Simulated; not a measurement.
Values are calculated unless marked as measured or tabulated.
Question: These are the eigenvalues of the occupied orbitals of an atom or ion with whole-number occupations (eV). Level of theory: Dirac Kohn-Sham, PBEsol, spin-unpolarised, spherical densities, point nucleus (a radial shooting solver on a logarithmic mesh with Libxc functionals).

1s1/2: -149967.7
2s1/2: -29182.60
2p1/2: -28209.30
2p3/2: -21712.76
3s1/2: -7605.135
3p1/2: -7167.113
3p3/2: -5629.880
3d3/2: -4974.222
3d5/2: -4684.322
4s1/2: -2055.853
4p1/2: -1853.628
4p3/2: -1432.509
4d3/2: -1123.280
4d5/2: -1049.623
4f5/2: -641.9658
4f7/2: -621.2611
5s1/2: -486.0860
5p1/2: -401.9974
5p3/2: -290.8647
5d3/2: -170.4676
5d5/2: -154.2242
6s1/2: -78.8640
6p1/2: -53.8865
6p3/2: -37.2091
5f5/2: -22.0219
5f7/2: -19.6794

Which element is it, and in what charge state? The configuration may be excited. Open shells, if any, are shared by 2j + 1.

Answer: Z = 102, nobelium, charge +2: No2+ in [Rn] 5f14. The list shows which subshells hold electrons but not how many an open one holds; the 1s level, -5511.2 hartree, gives Z - s = 105.0 by -(Z - s)^2/2, which with screening and relativity narrows Z to a few neighbours, and the depths of the outer levels then fix element, charge and occupations together.

Run time: the calculation behind this took 0.21 s of wall time on one thread (processor not recorded).
